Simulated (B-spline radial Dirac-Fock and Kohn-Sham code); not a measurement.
Kohn-Sham estimates against Dirac-Fock for the levels of Ac²³⁺

System: the Ac²³⁺ ion, [Kr] 4d10 4f14 5s2 5p4.

The density-functional columns are spherical, spin-unpolarised Dirac-Kohn-Sham results without Breit or QED terms: −ε is minus the orbital energy of the initial state and ΔSCF the difference of two total energies. The reference in the last column comes from multi-electron Dirac-Fock with separately optimised hole states, Breit and Lamb-shift corrections added in first order. All numbers are from a radial B-spline solver, in eV; a selection of levels is shown. The Kohn-Sham columns are given as differences from the reference. For the 1s level of heavy atoms much of the gap between ΔSCF and the reference is the Breit and QED part, -655.4 eV here; for other levels the error of the functional can be larger.

```tsv
level	LDA −ε − DF	LDA ΔSCF − DF	Dirac-Fock
1s	-93.5	+649.2	107336.1
2s	-193.9	-42.0	20430.1
2p1/2	-125.9	+68.9	19661.4
2p3/2	-160.1	-3.4	16448.0
3s	-121.0	-67.3	5572.7
3p1/2	-97.7	-40.2	5227.0
3p3/2	-98.5	-47.3	4485.0
3d3/2	-74.2	-14.4	3936.6
3d5/2	-76.8	-19.2	3785.6
4s	-72.5	-43.4	1822.1
4p1/2	-61.9	-32.7	1666.8
4d3/2	-45.9	-18.6	1223.2
4d5/2	-45.9	-19.0	1187.0
4f5/2	-27.0	+0.6	859.9
4f7/2	-27.4	-0.1	851.0
5s	-16.2	+0.7	768.2
5p	-12.0	+3.6	668.8
```

Values without a named source are computed, but for edge energies of neutral atoms, which are taken from tables.
